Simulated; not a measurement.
Input:

Input:
```yaml
crystal:
  periodic: [false, false, false]
  atoms:
    - {symbol: Sb, position_ang: [-0.15246409, -0.12031107, 0.27598965]}
    - {symbol: F, position_ang: [-0.42184238, 1.47488843, -0.75930278]}
    - {symbol: F, position_ang: [1.28580557, -0.79312570, -0.80463857]}
basis:
  gaussian:
    orbitals: def2-SVP
hamiltonian:
  xc: {name: PBE0}
magnetization: {spin_polarized: true, initial_magnetization: 1}
```

### Question
Which total energy does the run end on?

### Answer
-439.61163 Eh (PBE0/def2-SVP). The basis has 54 functions.
